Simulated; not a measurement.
Trend from Rf3+ to Hs3+: ionisation energy by Delta-SCF between NIST ground configurations, and size. All-electron calculation, scalar-relativistic Kohn-Sham, LDA (Slater exchange, Perdew-Wang correlation), spin-unpolarised, spherical densities, finite nucleus; Fermi nuclear charge, rms radius of each element as measured or else 0.836 A^(1/3) + 0.57 fm. Program: a radial shooting solver on a logarithmic mesh with Libxc functionals.

species,configuration,IE (eV),NIST (eV),kind,-e(HOMO) (eV),outermost,<r> outermost (bohr)
Rf3+,[Rn] 5f14 7s1,32.314,31.87,theory,28.406 (7s),7s,2.68
Db3+,[Rn] 5f14 6d2,33.021,33,theory,27.717 (6d),6d,2.06
Sg3+,[Rn] 5f14 6d3,34.950,35.5,semi-emp.,29.487 (6d),6d,1.97
Bh3+,[Rn] 5f14 6d4,36.837,37.3,semi-emp.,31.217 (6d),6d,1.90
Hs3+,[Rn] 5f14 6d4 7s1,38.359,37.7,semi-emp.,33.814 (7s),7s,2.37

Reference values: NIST Atomic Spectra Database (exp. = measured, semi-emp. = semi-empirical, theory = theoretical value adopted there). Spin polarisation and multiplet splitting are left out, so open shells lie too high by an amount that depends on their filling. Spin-orbit splitting is averaged out at the scalar-relativistic level.

Beside tabulated values, note that spin-unpolarised runs miss the spin-polarisation part of the exchange energy of open shells, and scalar-relativistic runs lack spin-orbit coupling.

Timing: 10 timed runs behind this took 0.13 to 0.17 s of wall time each (median 0.14 s), on one thread (processor not recorded).
